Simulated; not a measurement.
Neutral oganesson, 118 electrons, occupied as [Rn] 5f14 6d10 7s2 7p5 7d1 (a chosen configuration; the ground configuration is not known).

Method: Dirac Kohn-Sham, BLYP, spin-unpolarised, spherical densities, finite nucleus; open shells fill j = l - 1/2 first; Fermi nuclear charge, rms radius 6.14 fm (estimated from 0.836 A^(1/3) + 0.57 fm); computed with a radial shooting solver on a logarithmic mesh with Libxc functionals.

Energy parts (Ry):
total: -109688.3279
kinetic: 167648.9404
electron-nucleus: -313920.7249
Hartree: 38158.3370
exchange-correlation: -1574.8805

Orbitals (lengths in bohr, moments of r in powers of bohr):
| orbital | occ. | eigenvalue (Ry) | <r^4> | small-component weight |
|---|---|---|---|---|
| 1s1/2 | 2 | -16285.21 | 4.395e-08 | 2.36e-01 |
| 2s1/2 | 2 | -3401.481 | 5.036e-06 | 5.92e-02 |
| 2p1/2 | 2 | -3336.749 | 2.486e-06 | 6.05e-02 |
| 2p3/2 | 4 | -2250.617 | 9.221e-06 | 4.34e-02 |
| 3s1/2 | 2 | -923.8736 | 0.0001849 | 2.09e-02 |
| 3p1/2 | 2 | -887.6792 | 0.0001448 | 2.11e-02 |
| 3p3/2 | 4 | -622.5827 | 0.0003706 | 1.60e-02 |
| 3d3/2 | 4 | -561.3853 | 0.0002200 | 1.60e-02 |
| 3d5/2 | 6 | -519.5064 | 0.0002753 | 1.50e-02 |
| 4s1/2 | 2 | -272.0864 | 0.003454 | 8.26e-03 |
| 4p1/2 | 2 | -253.2991 | 0.003245 | 8.24e-03 |
| 4p3/2 | 4 | -176.4137 | 0.007204 | 6.28e-03 |
| 4d3/2 | 4 | -146.2631 | 0.006681 | 6.04e-03 |
| 4d5/2 | 6 | -134.6626 | 0.008001 | 5.66e-03 |
| 4f5/2 | 6 | -95.27664 | 0.006263 | 5.30e-03 |
| 4f7/2 | 8 | -91.80496 | 0.006806 | 5.15e-03 |
| 5s1/2 | 2 | -75.34349 | 0.04803 | 3.23e-03 |
| 5p1/2 | 2 | -66.53725 | 0.05086 | 3.14e-03 |
| 5p3/2 | 4 | -43.63759 | 0.1100 | 2.33e-03 |
| 5d3/2 | 4 | -30.57564 | 0.1379 | 2.08e-03 |
| 5d5/2 | 6 | -27.47827 | 0.1656 | 1.93e-03 |
| 5f5/2 | 6 | -11.79932 | 0.2852 | 1.51e-03 |
| 5f7/2 | 8 | -11.07939 | 0.3129 | 1.45e-03 |
| 6s1/2 | 2 | -16.29719 | 0.7217 | 1.06e-03 |
| 6p1/2 | 2 | -12.83059 | 0.8913 | 9.65e-04 |
| 6p3/2 | 4 | -7.35735 | 2.188 | 6.41e-04 |
| 6d3/2 | 4 | -3.13650 | 4.918 | 4.47e-04 |
| 6d5/2 | 6 | -2.62408 | 6.388 | 3.96e-04 |
| 7s1/2 | 2 | -2.23139 | 18.87 | 2.28e-04 |
| 7p1/2 | 2 | -1.31179 | 34.78 | 1.71e-04 |
| 7p3/2 | 3 | -0.59957 | 133.6 | 8.53e-05 |
| 7d3/2 | 1 | -0.04041 | 9895 | 1.13e-05 |
| 7d5/2 | 0 | -0.03266 | 15940 | 8.26e-06 |

The highest occupied level is 7d3/2 at -0.550 eV. The electron density at the nucleus is 6.104e+07 e/bohr^3. Summed over all electrons, <r^2> = 152.3 bohr^2, which gives a Langevin (diamagnetic) susceptibility term of -121 x 10^-6 cm^3/mol.

Cost: the calculation behind this took 0.32 s on one thread of Intel Xeon Platinum 8488C. The host was shared, so the time is rough.
